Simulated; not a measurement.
Input (B3LYP-D3(BJ)/def2-TZVP):

Input:
```yaml
crystal:
  periodic: [false, false, false]
  atoms:
    - {symbol: Fe, position_ang: [-0.47057389, -0.81057932, -0.69705370]}
    - {symbol: O, position_ang: [0.72365963, 0.03857062, 0.37829712]}
    - {symbol: C, position_ang: [-0.20565394, 0.79351548, 0.27287634]}
basis:
  gaussian:
    orbitals: def2-TZVP
hamiltonian:
  xc: b3lyp
  dispersion: d3bj
magnetization: {spin_polarized: true, initial_magnetization: 2}
relax: {f_tol: 0.002, max_steps: 150}
```

End of the output:

```
mean field: 0.43 GiB planned
mean field evaluation 352: about -37472.2094 eV, gradient 9.2e-3 eV
mean field -37472.20942794 eV, -1377.0782969011 hartree, gradient 2.4e-9 eV, S^2 2.640059; 0 other end points of the search recorded, 0 dependent functions left out
the calculation of the forces begins
reference -37472.20962336 eV, -1377.0783040827 hartree; 21, 19 occupied and 86, 88 virtual orbitals, 844 factors
relax step  15: F+E_penalty+E_count = -37472.29297331 eV  Δ(F+E_penalty+E_count) = -1.221e-1 eV  max|allowed force component| = 1.202e0 eV/Å  Δτ_max = 0.0976 Å  (199 SCF iters, accepted)
these checks for a lower state are left out or cut short: starts, cluster_reference, orbital_swaps, neighbouring_geometries, increment
integrals: 0.03 GiB planned
844 factors; their error is unknown
mean field: 0.43 GiB planned
mean field evaluation 384: about -37472.2808 eV, gradient 1.5e-5 eV
mean field -37472.28084328 eV, -1377.0809213662 hartree, gradient 2.8e-9 eV, S^2 2.596850; 0 other end points of the search recorded, 0 dependent functions left out
the calculation of the forces begins
reference -37472.28103805 eV, -1377.0809285240 hartree; 21, 19 occupied and 86, 88 virtual orbitals, 844 factors
relax step  16: F+E_penalty+E_count = -37472.36433031 eV  Δ(F+E_penalty+E_count) = -7.136e-2 eV  max|allowed force component| = 1.699e-2 eV/Å  Δτ_max = 0.1240 Å  (178 SCF iters, accepted)
these checks for a lower state are left out or cut short: starts, cluster_reference, orbital_swaps, neighbouring_geometries, increment
integrals: 0.03 GiB planned
844 factors; their error is unknown
mean field: 0.43 GiB planned
mean field -37472.28087084 eV, -1377.0809223790 hartree, gradient 8.3e-9 eV, S^2 2.595874; 0 other end points of the search recorded, 0 dependent functions left out
the calculation of the forces begins
reference -37472.28106562 eV, -1377.0809295372 hartree; 21, 19 occupied and 86, 88 virtual orbitals, 844 factors
relax step  17: F+E_penalty+E_count = -37472.36436361 eV  Δ(F+E_penalty+E_count) = -3.329e-5 eV  max|allowed force component| = 1.963e-2 eV/Å  Δτ_max = 0.0028 Å  (169 SCF iters, accepted)
these checks for a lower state are left out or cut short: starts, cluster_reference, orbital_swaps, neighbouring_geometries, increment
integrals: 0.03 GiB planned
844 factors; their error is unknown
mean field: 0.43 GiB planned
mean field evaluation 416: about -37472.2809 eV, gradient 4.1e-2 eV
mean field -37472.28087354 eV, -1377.0809224784 hartree, gradient 7.9e-6 eV, S^2 2.594677; 0 other end points of the search recorded, 0 dependent functions left out
the calculation of the forces begins
reference -37472.28106832 eV, -1377.0809296365 hartree; 21, 19 occupied and 86, 88 virtual orbitals, 844 factors
relax step  18: F+E_penalty+E_count = -37472.36436895 eV  Δ(F+E_penalty+E_count) = -5.345e-6 eV  max|allowed force component| = 1.501e-3 eV/Å  Δτ_max = 0.0004 Å  (61 SCF iters, accepted)
integrals: 0.03 GiB planned
844 factors; their error is unknown
mean field: 0.43 GiB planned
mean field evaluation 448: about -37471.8704 eV, gradient 7.1e-3 eV
mean field evaluation 480: about -37472.2015 eV, gradient 6.1e-1 eV
mean field -37472.28087354 eV, -1377.0809224784 hartree, gradient 7.9e-6 eV, S^2 2.594677; 9 other end points of the search recorded, 0 dependent functions left out
the calculation of the forces begins
reference -37472.28106832 eV, -1377.0809296365 hartree; 21, 19 occupied and 86, 88 virtual orbitals, 844 factors
Total energy: -37472.36456374 eV, -1377.0839980363 hartree
Atom 0 at    -0.944330    -0.799262    -0.943775 Å, force    -0.000698    -0.000594    -0.000679 eV/Å
Atom 1 at     0.849225     0.707173     0.790647 Å, force    -0.000803    -0.000692    -0.000786 eV/Å
Atom 2 at     0.142536     0.113597     0.107248 Å, force     0.001501     0.001286     0.001465 eV/Å
Dipole moment:    -0.228990    -0.192332    -0.221440 e Å
```

The determinant is spin-contaminated: <S^2> is 2.59 against 2.00 for a pure state.
